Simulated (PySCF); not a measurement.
C2H6OSi, singlet, at a GFN2-xTB geometry; WB97X/6-31G, TDA run with PySCF.

A correct input:

Input for PySCF:
```python
from pyscf import gto, scf, dft, tdscf

mol = gto.Mole()
mol.atom = '''
    Si    0.562075   -0.189384   -0.690142
    O     1.180600   -1.008418    0.572141
    C    -0.987410    0.774664   -0.214630
    C    -1.580636    0.725020    0.968122
    H     0.270557   -1.271422   -1.621105
    H     1.545949    0.768875   -1.208775
    H     1.375069   -0.578976    1.400430
    H    -1.424131    1.409612   -0.975774
    H    -1.200185    0.105682    1.766227
    H    -2.472831    1.286847    1.202909
'''
mol.basis = '6-31g'
mol.charge = 0
mol.spin = 0
mol.verbose = 4
mol.build()

mf = dft.RKS(mol)
mf.xc = 'wb97x'
mf.kernel()
td = mf.TDA()
td.nstates = 5
td.kernel()
td.analyze()
```

It converges to -444.38010 Eh.

Edit:
```diff
 td.nstates = 5
+td.analyze()
 td.kernel()
-td.analyze()
```

### Question
What does the program do after this edit?

### Answer
td.analyze() was called ahead of td.kernel(). The run stops with an error: `TypeError: unsupported operand type(s) for *: 'NoneType' and 'float'`.

Edit:
```diff
 mf.kernel()
-td = mf.TDA()
+td = mf.TDDFT_TDA()
 td.nstates = 5
```

### Question
What does the program do after this edit?

### Answer
The class name is misspelt. The run stops with an error: `AttributeError: 'RKS' object has no attribute 'TDDFT_TDA'`.

Edit:
```diff
 '''
-mol.basis = '6-31g'
+mol.basis = 'sto-3g'
 mol.charge = 0
```

### Question
Predict the outcome of the edited job.

### Answer
A minimal basis was used for excited states. The run ends without an error and gives excitation energies of 7.75, 8.86, 10.16, 10.29, 10.99 eV, where the correct input gives 7.13, 7.72, 8.19, 8.40, 8.69 eV.
